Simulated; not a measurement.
Values are calculated unless marked as measured or tabulated.
Rg20+, configuration [Hg] 5f(5/2: 6, 7/2: 4) 6p(1/2: 1, 3/2: 0) (not the ground configuration).

Level of theory: Dirac Kohn-Sham, relativistic LDA (MacDonald-Vosko exchange, VWN5 correlation), spin-unpolarised, spherical densities, finite nucleus; Fermi nuclear charge, rms radius 6.05 fm (estimated from 0.836 A^(1/3) + 0.57 fm) (a radial shooting solver on a logarithmic mesh with Libxc functionals).

Energy parts (eV):
total: -1248815.20
kinetic: 1753690.26
electron-nucleus: -3395653.23
Hartree: 406874.51
exchange-correlation: -13726.74

Orbitals (lengths in bohr, moments of r in powers of bohr; <r^-3> diverges for s and p1/2):
| orbital | occ. | eigenvalue (eV) | <r^-3> |
|---|---|---|---|
| 1s1/2 | 2 | -185466.9 | - |
| 2s1/2 | 2 | -37870.98 | - |
| 2p1/2 | 2 | -36900.01 | - |
| 2p3/2 | 4 | -26805.52 | 70630 |
| 3s1/2 | 2 | -10445.23 | - |
| 3p1/2 | 2 | -9971.951 | - |
| 3p3/2 | 4 | -7532.210 | 19130 |
| 3d3/2 | 4 | -6792.490 | 3476 |
| 3d5/2 | 6 | -6366.771 | 2337 |
| 4s1/2 | 2 | -3271.411 | - |
| 4p1/2 | 2 | -3040.208 | - |
| 4p3/2 | 4 | -2345.407 | 5598 |
| 4d3/2 | 4 | -1985.437 | 995.0 |
| 4d5/2 | 6 | -1870.970 | 645.1 |
| 4f5/2 | 6 | -1395.998 | 175.8 |
| 4f7/2 | 8 | -1362.203 | 159.6 |
| 5s1/2 | 2 | -1148.317 | - |
| 5p1/2 | 2 | -1044.734 | - |
| 5p3/2 | 4 | -841.4607 | 1645 |
| 5d3/2 | 4 | -688.7839 | 268.6 |
| 5d5/2 | 6 | -658.4813 | 172.0 |
| 5f5/2 | 6 | -473.9768 | 37.98 |
| 5f7/2 | 4 | -466.8405 | 34.26 |
| 6s1/2 | 2 | -508.3795 | - |
| 6p1/2 | 1 | -466.1153 | - |
| 6p3/2 | 0 | -405.1554 | 512.6 |

The highest occupied level is 6p1/2 at -466.12 eV. Summed over all electrons, <r^2> = 16.52 bohr^2, which gives a Langevin (diamagnetic) susceptibility term of -13.1 x 10^-6 cm^3/mol. The electron density at the nucleus is 3.126e+07 e/bohr^3.

Timing: the run behind this took 0.16 s of wall time on one thread (processor not recorded).
